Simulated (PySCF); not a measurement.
Input for PySCF:
```python
from pyscf import gto, scf, mp

mol = gto.Mole()
mol.atom = '''
    F     1.102200   -1.199300    0.674800
    C     0.779900   -0.121000   -0.054700
    F     1.418900    0.937000    0.466100
    C    -0.748200    0.111400    0.004700
    F    -1.192800    0.297900    1.238800
    F    -1.077500    1.181400   -0.720600
    F    -1.391400   -0.935900   -0.513700
    H     1.108800   -0.271500   -1.095500
'''
mol.basis = 'pcseg-1'
mol.charge = 2
mol.spin = 2
mol.verbose = 4
mol.build()

mf = scf.UHF(mol)
mf.kernel()

pt = mp.MP2(mf)
pt.kernel()
print('E(MP2) = %.10f' % pt.e_tot)
```

Q: What does this run give for the SCF-reference HOMO energy, total energy, SCF-reference <S^2>, nuclear repulsion energy, SCF-reference Mulliken (on the basis functions themselves) charges in atom order?

A: 
| Quantity | Value |
|---|---|
| SCF-reference HOMO energy | -29.48 eV |
| total energy | -573.195893 Ha |
| SCF-reference <S^2> | 2.079 |
| nuclear repulsion energy | 359.1602 Eh |
| SCF-reference Mulliken (on the basis functions themselves) charges in atom order | F1 -0.01, C2 0.79, F3 -0.01, C4 1.06, F5 -0.19, F6 -0.03, F7 -0.03, H8 0.42 |

These values belong to the state on which the SCF converged, which isn't shown to be the lowest.
